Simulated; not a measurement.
C4H6MoO4S4⁺, that is cis-MoO2(S2COMe)2 with one electron fewer. Total charge 1; doublet. Geometry PBE-D4/def2-SVP; atoms count from 1.

```xyz
19

Mo   -0.227    1.840   -0.958
O    -0.976    2.367   -2.375
O     0.805    3.063   -0.412
S    -0.972   -0.823   -1.028
C     0.575   -0.981   -1.799
O     0.850   -2.122   -2.357
C     2.094   -2.310   -3.090
S     1.638    0.368   -1.768
H     2.014   -3.310   -3.547
H     2.191   -1.523   -3.864
H     2.944   -2.267   -2.380
S    -2.233    1.998    0.498
C    -1.439    1.127    1.753
O    -1.985    1.151    2.932
C    -1.416    0.414    4.050
S     0.018    0.265    1.378
H    -2.160    0.502    4.860
H    -1.263   -0.645    3.762
H    -0.458    0.883    4.347
```

In the def2 sets Mo takes a core potential; there is no spin–orbit coupling. Single mean-field runs in def2-TZVP are fitted with def2-universal-jkfit. No other spin state of charge 1 was run. The name describes the singlet; other states may take another shape.

(1) Estimate the Mulliken populations from the PBE0/def2-TZVP orbitals of the program.

(2) Where does the spin sit?

(3) And the Mayer bond orders between bonded heavy atoms (over 0.3)?

## Answers

(1) 
```csv
atom,charge (e),spin (α − β),d electrons
Mo1,0.94,-0.03,3.99
O2,-0.41,0.00,–
O3,-0.41,0.00,–
S4,0.03,0.46,–
C5,0.31,-0.01,–
O6,-0.11,0.03,–
C7,-0.27,0.00,–
S8,-0.07,0.04,–
H9,0.20,0.00,–
H10,0.19,0.00,–
H11,0.18,0.00,–
S12,-0.04,0.04,–
C13,0.31,0.00,–
O14,-0.11,0.02,–
C15,-0.26,0.00,–
S16,-0.03,0.43,–
H17,0.20,0.00,–
H18,0.18,0.00,–
H19,0.18,0.00,–
```
Mulliken values and Mayer orders depend strongly on the basis.

(2) Summed by element: Mo -0.03, O 0.06, S 0.98, C -0.01, H 0.01, of 1 unpaired in all. Largest on single atoms: S4 0.46, S16 0.43, S8 0.04.

(3) Mo1–O2 2.02 (1.69 Å); Mo1–O3 2.01 (1.69 Å); Mo1–S4 0.50 (2.77 Å); Mo1–S8 0.79 (2.51 Å); Mo1–S12 0.86 (2.48 Å); Mo1–S16 0.41 (2.83 Å); S4–C5 1.19 (1.74 Å); C5–O6 1.35 (1.30 Å); C5–S8 1.35 (1.72 Å); O6–C7 0.84 (1.46 Å); S12–C13 1.30 (1.72 Å); C13–O14 1.35 (1.30 Å); C13–S16 1.25 (1.73 Å); O14–C15 0.84 (1.45 Å). Values over 0.3 also appear between atoms too far apart for a bond (S4–S16 0.38 at 2.82 Å); they arise where an orbital or an unpaired electron spreads over both atoms.
